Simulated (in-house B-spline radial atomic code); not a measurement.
# Ionising the seaborgium ion Sg⁸⁺ with different functionals

Computed with an all-electron radial atomic-structure program (B-spline basis): scalar-relativistic (spin-free X2C) Hamiltonian, Fermi nucleus of rms radius 5.96664 fm, spin-polarised at highest spin, spherical fractional occupations for the functionals, and exact exchange of hybrids averaged over the configuration. The ionisation energy is the difference of two self-consistent energies, [Rn] 5f12 → [Rn] 5f11, without Breit or QED terms; ε is the level of the shell that loses the electron (its least bound occupied spin orbital). There is no spin-orbit coupling in this Hamiltonian.

```
   method                    rung  ΔSCF (eV)  -ε(5f) (eV)
     PBE0           global hybrid     153.76       145.83
    B3LYP           global hybrid     153.68       145.03
    TPSSh           global hybrid     153.77       143.69
BHandHLYP           global hybrid     153.20       148.90
  r2SCAN0           global hybrid     153.91       146.05
    B97-1           global hybrid     153.75       145.23
    HSE06  range-separated hybrid     153.70       145.36
    wB97X  range-separated hybrid     153.59       148.03
CAM-B3LYP  range-separated hybrid     153.58       146.99
  LC-wPBE  range-separated hybrid     153.79       147.92
```

(1) Among the functionals, which spreads more, the ΔSCF values or the orbital energies?

(2) How do they compare with the NIST value?

Results:

(1) The orbital energies: ΔSCF values span about 0.71 eV and the orbital energies 5.21 eV; here energy differences depend much less on the functional than eigenvalues do.

(2) NIST lists 152 eV ± 2.2 (tabulated theory, ground level to ground level). Errors run from +1.20 to +1.91 eV; all lie within about twice that uncertainty, so the table can't rank the methods.

Run times: 10 timed runs behind this took 1.1 to 5.7 s of wall time each (median 1.4 s), on one thread (processor not recorded).
